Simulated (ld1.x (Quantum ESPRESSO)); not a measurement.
Which change was made? (At, TM)

```
Element                 : astatine (At)
Generator               : ld1.x (Quantum ESPRESSO) 7.5
Type                    : norm-conserving Troullier–Martins (Kleinman–Bylander form)
Functional              : PBEsol
Relativity              : fully relativistic
Frozen core             : [Xe] 4f14 5d10
Valence charge          : 7
Reference configuration : 6s2 6p5
Partial waves           : 6s (bound): rc 1.40 bohr; 6p (bound): rc 1.85 bohr
Local potential         : the p channel
Core correction         : a·sin(br)/r model core inside 1.05 bohr
```

Open shells are filled in proportion to 2j + 1 (rel_dist='average').

Cutoffs, loose and tight: the cutoffs (Ry, on a coarse ladder) from which the occupation-weighted sum of valence levels, in a spherical-Bessel basis at the reference potential, stays within 10 and 1 mRy of its value at 400 Ry. They do not see the model core or the augmentation charge, which bear on the density cutoff. Test errors are all-electron minus pseudo excitation energies from the reference, over the configurations 6s2 6p4; 6s2 6p3; 6s2 6p2; 6s2 6p5.3; 6s1 6p6; 6s2 6p4.5; 6s1 6p5; variants that change the core or the reference have their own tests.

The base gives: outcome: generated, misses its reference levels by 2.26 eV; cutoff, loose: 70 Ry; cutoff, tight: 180 Ry; bound ghosts: none; largest test error (meV): +977.

Question: After one change the result is: outcome: generated, misses its reference levels by 2.61 eV; cutoff, loose: over 300 Ry; cutoff, tight: over 300 Ry; bound ghosts: s; largest test error (meV): +3143. Which change was it?
A. all radii but the core radius scaled by about 1.10 (s 1.54, p 2.04 bohr)
B. all radii but the core radius scaled by about 1.34 (s 1.88, p 2.48 bohr)
C. all radii but the core radius scaled by about 0.80 (s 1.12, p 1.48 bohr)
D. all radii but the core radius scaled by about 0.87 (s 1.22, p 1.60 bohr)

Answer: C. The others give: all radii but the core radius scaled by about 1.10 (s 1.54, p 2.04 bohr) → outcome: generated, misses its reference levels by 2.17 eV; cutoff, loose: 50 Ry; cutoff, tight: 100 Ry; bound ghosts: none; largest test error (meV): +439 | all radii but the core radius scaled by about 0.87 (s 1.22, p 1.60 bohr) → outcome: generated, misses its reference levels by 2.50 eV; cutoff, loose: 160 Ry; cutoff, tight: 300 Ry; bound ghosts: s; largest test error (meV): +2317 | all radii but the core radius scaled by about 1.34 (s 1.88, p 2.48 bohr) → outcome: generated, misses its reference levels by 2.16 eV; cutoff, loose: 30 Ry; cutoff, tight: 55 Ry; bound ghosts: none; largest test error (meV): +399.

Time and hardware: 5 timed runs behind this needed 1.5 to 1.9 s of wall time each (median 1.6 s), on one thread (processor not recorded).
